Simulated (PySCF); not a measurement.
BrF₂HOSi, SMILES O[Si](F)(F)Br. Heavy atoms are numbered as in [OH:1][Si:2]([F:3])([F:4])[Br:5]. Hydrogens are named by the atom that carries them.

Coordinates come from a B3LYP-D3(BJ)/def2-SVP optimisation. The structure was generated by enumeration, and PubChem lists no compound with its InChIKey, so it may never have been made. One conformer was computed; it need not be the lowest.

The numbers are results of PySCF with PBE/def2-TZVP, not measurements.

ESP charges are fitted to the potential on shells at 1.4 to 2.0 van der Waals radii. Atomic charges (e), one atom of each kind:

| atom | IAO | Mulliken | ESP fit | Löwdin | meta-Löwdin |
|---|---|---|---|---|---|
| O1 (OH) | -0.76 | -0.44 | -0.57 | -0.06 | -0.71 |
| Si2 | 1.59 | 0.75 | 0.50 | -0.50 | 1.48 |
| F3 | -0.50 | -0.25 | -0.19 | 0.05 | -0.47 |
| Br5 | -0.21 | -0.14 | -0.02 | 0.28 | -0.20 |
| H on O1 | 0.38 | 0.33 | 0.47 | 0.19 | 0.37 |

Computed Mayer and Wiberg (Löwdin basis) orders of the bonds:
```csv
bond,Mayer,Wiberg
O1–Si2,1.31,1.76
Si2–F3,1.18,1.74
Si2–F4,1.18,1.74
Si2–Br5,1.24,1.84
```
